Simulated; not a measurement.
Species: Hs. Configuration: [Rn] 5f14 6d6 7s2. Method: scalar-relativistic Kohn-Sham, BP86, spin-unpolarised, spherical densities, point nucleus; computed with a radial shooting solver on a logarithmic mesh with Libxc functionals.

Normalised radial functions P(r) = r R(r), r in bohr:

```
   r/bohr * 5p, o 6d (the largest magnitude, 1.63, reaches the edge; | marks zero, & curves that meet)
0.0005464                             &
0.0007464                             &
  0.00102                             &
 0.001393                             &
 0.001903                             o*
   0.0026                             o*
 0.003581                             o*
 0.004892                             o *
 0.006683                             o  *
  0.00913                             o   *
  0.01247                             o     *
  0.01718                             o       *
  0.02347                             |o      *
  0.03206                             |o     *
   0.0438                             | &
  0.05983                       *     |  o
  0.08174                  *          |  o
   0.1126                     *       |o
   0.1538                           o |     *
   0.2101                         o   |               *
    0.287                           o |      *
   0.3921             *               |   o
   0.5357  *                          |     o
   0.7377           *                 |o
    1.008                      o*     |
    1.377                 o          *|
    1.881                 o           *
     2.57                    o        *
    3.511                        o    *
    4.835                           o *
    6.605                            o*
    9.023                             &
```

5p: eigenvalue -409.44 eV, 3 radial nodes at r = 0.0480, 0.137, 0.317 bohr, <r> = 0.560 bohr, 90 % of the charge inside 0.793 bohr. 6d: eigenvalue -5.257 eV, 3 radial nodes at r = 0.125, 0.320, 0.768 bohr, <r> = 2.09 bohr, 90 % of the charge inside 3.27 bohr.

Run time: the calculation behind this took 0.24 s (wall time) on one thread (processor not recorded).
